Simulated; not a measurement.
AuMe3(PF3) (C₃H₉AuF₃P). Total charge 0; singlet. Geometry PBE-D4/def2-SVP; atoms count from 1.

```xyz
17

Au   -0.0971   -0.0145    0.0471
C     0.0466    0.5119   -2.0442
H     0.2768   -0.3990   -2.6350
H     0.8234    1.2742   -2.2579
H    -0.9297    0.9116   -2.3791
C    -2.1437   -0.2330   -0.2022
H    -2.5899   -0.7542    0.6636
H    -2.3265   -0.7927   -1.1388
H    -2.5659    0.7871   -0.2939
C    -0.3535   -0.5598    2.1018
H    -0.7132   -1.6077    2.1488
H    -1.1238    0.0971    2.5525
H     0.5771   -0.4773    2.6964
P     2.2102    0.2492    0.1856
F     3.0141    0.0817    1.5621
F     2.8145    1.6578   -0.2771
F     3.0806   -0.7325   -0.7298
```

In the def2 sets Au takes a core potential; there is no spin–orbit coupling.

Estimate the Mulliken populations from the PBE0/def2-TZVP orbitals of the program.


```csv
atom,charge (e),d electrons
Au1,0.61,9.09
C2,-0.74,–
H3,0.16,–
H4,0.13,–
H5,0.14,–
C6,-0.61,–
H7,0.15,–
H8,0.16,–
H9,0.16,–
C10,-0.75,–
H11,0.15,–
H12,0.15,–
H13,0.13,–
P14,0.77,–
F15,-0.21,–
F16,-0.21,–
F17,-0.21,–
```
Mulliken values depend strongly on the basis.

And the Mayer bond orders between heavy atoms (over 0.3)?

Au1–C2 0.61 (2.16 Å); Au1–C6 0.75 (2.07 Å); Au1–C10 0.64 (2.14 Å); Au1–P14 0.66 (2.33 Å); P14–F15 1.12 (1.60 Å); P14–F16 1.12 (1.60 Å); P14–F17 1.13 (1.60 Å).
